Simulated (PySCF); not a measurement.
Magnetic shielding above rings: a mixed set.

NICS = −σ at a ghost point: NICS(0) at the centroid of the ring atoms, NICS(1) 1 Å to either side along the normal of their mean plane, zz for the tensor component along that normal. Level: GIAO PBE0/pcSseg-1 (PySCF, non-relativistic, gas phase) on the PBE0-D3(BJ)/def2-SVP geometries, one conformer each. Spin–orbit coupling is left out although an atom past zinc is present. Atom numbers follow the mapped SMILES.

Question: Order these rings by mean NICS(1)zz, lowest (most negative) first (ppm).
A. ring Ge4–C5–C6–C7–C8 in `[CH3:1][N:2]([CH3:3])[GeH:4]1[CH2:5][CH:6]=[CH:7][CH2:8]1`
B. ring C3–C5–C6 in `[CH3:1][CH2:2][C:3]1([F:4])[CH2:5][CH2:6]1`
C. ring C5–C6–C7–C8–C9–C10 in `[CH3:1][C@H:2]([F:3])[CH2:4][c:5]1[cH:6][cH:7][cH:8][cH:9][cH:10]1`
D. ring C3–C4–C5–P6–C9 in `[CH3:1][O:2][C:3]1=[CH:4][CH2:5][P@@:6]([CH3:7])(=[S:8])[CH2:9]1`
E. ring C2–C3–C4–C5–S6 in `[NH2:1][c:2]1[cH:3][cH:4][cH:5][s:6]1`
F. ring C2–N3–C4–C5–S6 in `[CH3:1][c:2]1[n:3][cH:4][cH:5][s:6]1`

Answer: C (-28.6), F (-27.3), E (-21.8), B (-18.7), A (-3.2), D (-1.3).

| SMILES | ring | NICS(0) | NICS(1) | NICS(1)zz | HOMA | rms pucker (Å) | ring atoms with four or more neighbours |
| --- | --- | --- | --- | --- | --- | --- | --- |
| C[C@H](F)Cc1ccccc1 | 6-membered carbocycle; formal bonds all aromatic | -8.7 | -11.3 | -28.6 | 0.98 | 0.00 | 0 |
| Cc1nccs1 | 5-membered ring with N and S; formal bonds all aromatic | -12.2 | -11.6 | -27.3 | 0.81 | 0.00 | 0 |
| Nc1cccs1 | 5-membered ring with S; formal bonds all aromatic | -12.0 | -9.7 | -21.8 | 0.77 | 0.00 | 0 |
| CCC1(F)CC1 | 3-membered carbocycle; formal bonds all single | -38.8 | -7.8 | -18.7 | – | 0.00 | 3 |
| C[N](C)[GeH]1[CH2]C=C[CH2]1 | 5-membered ring with Ge; formal bonds 1 double, 4 single | -2.9 | -3.5 | -3.2 | – | 0.05 | 3 |
| COC1=CC[P@@](C)(=S)C1 | 5-membered ring with P; formal bonds 1 double, 4 single | -4.7 | -3.4 | -1.3 | – | 0.13 | 3 |

NICS(0) gives another order. The isotropic NICS(1) gives another order. HOMA uses Krygowski's 1993 parameters; it is left out where a ring has a four-coordinate atom, a triple bond, no multiple bond or a kind of bond without parameters. NICS(1) and NICS(1)zz are means over the two faces.

Cost: 6 timed runs behind this (PBE0/pcSseg-1 NMR shielding; inputs of 11 to 21 atoms) took 8.2 to 84 s of wall time each (median 39 s), on one thread of various Arm Neoverse and Intel Xeon processors (where recorded). Some machines were shared, so the times are rough.
